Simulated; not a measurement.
Species: neutral rutherfordium. Configuration: [Rn] 5f14 6d1 7s2 7p1 (not the ground configuration).

All-electron calculation, Dirac Kohn-Sham, PBE, spin-unpolarised, spherical densities, point nucleus; open shells fill j = l - 1/2 first. Program: a radial shooting solver on a logarithmic mesh with Libxc functionals.

Energy parts (hartree):
part                        energy
total                  -38778.9531
kinetic                 52043.0959
electron-nucleus      -104365.1864
Hartree                 14149.9457
exchange-correlation     -606.8083

Orbitals (lengths in bohr, moments of r in powers of bohr):
| orbital | occ. | eigenvalue (hartree) | <r^2> |
|---|---|---|---|
| 1s1/2 | 2 | -5798.558 | 0.0001798 |
| 2s1/2 | 2 | -1137.598 | 0.002595 |
| 2p1/2 | 2 | -1099.985 | 0.001733 |
| 2p3/2 | 4 | -835.0035 | 0.002888 |
| 3s1/2 | 2 | -297.9243 | 0.01696 |
| 3p1/2 | 2 | -281.0653 | 0.01505 |
| 3p3/2 | 4 | -218.0643 | 0.02106 |
| 3d3/2 | 4 | -193.1884 | 0.01555 |
| 3d5/2 | 6 | -181.5254 | 0.01710 |
| 4s1/2 | 2 | -81.21628 | 0.07693 |
| 4p1/2 | 2 | -73.40411 | 0.07566 |
| 4p3/2 | 4 | -56.00206 | 0.1007 |
| 4d3/2 | 4 | -44.18638 | 0.09712 |
| 4d5/2 | 6 | -41.18603 | 0.1045 |
| 4f5/2 | 6 | -25.62113 | 0.09260 |
| 4f7/2 | 8 | -24.76866 | 0.09595 |
| 5s1/2 | 2 | -19.27647 | 0.3084 |
| 5p1/2 | 2 | -15.99477 | 0.3266 |
| 5p3/2 | 4 | -11.33359 | 0.4351 |
| 5d3/2 | 4 | -6.66142 | 0.5148 |
| 5d5/2 | 6 | -5.98325 | 0.5579 |
| 5f5/2 | 6 | -0.75632 | 1.038 |
| 5f7/2 | 8 | -0.64674 | 1.111 |
| 6s1/2 | 2 | -2.89954 | 1.455 |
| 6p1/2 | 2 | -1.88505 | 1.783 |
| 6p3/2 | 4 | -1.12934 | 2.657 |
| 6d3/2 | 1 | -0.14407 | 7.599 |
| 6d5/2 | 0 | -0.10784 | 9.329 |
| 7s1/2 | 2 | -0.24882 | 11.51 |
| 7p1/2 | 1 | -0.09628 | 20.62 |
| 7p3/2 | 0 | -0.05181 | 34.25 |

The highest occupied level is 7p1/2 at -2.620 eV. The configuration is held as typed, so some empty levels lie below it. The density falls to 0.001 e/bohr^3 at r = 5.14 bohr. Summed over all electrons, <r^2> = 95.26 bohr^2, which gives a Langevin (diamagnetic) susceptibility term of -75.4 x 10^-6 cm^3/mol.

Timing: the run behind this took 0.29 s on one thread (processor not recorded).
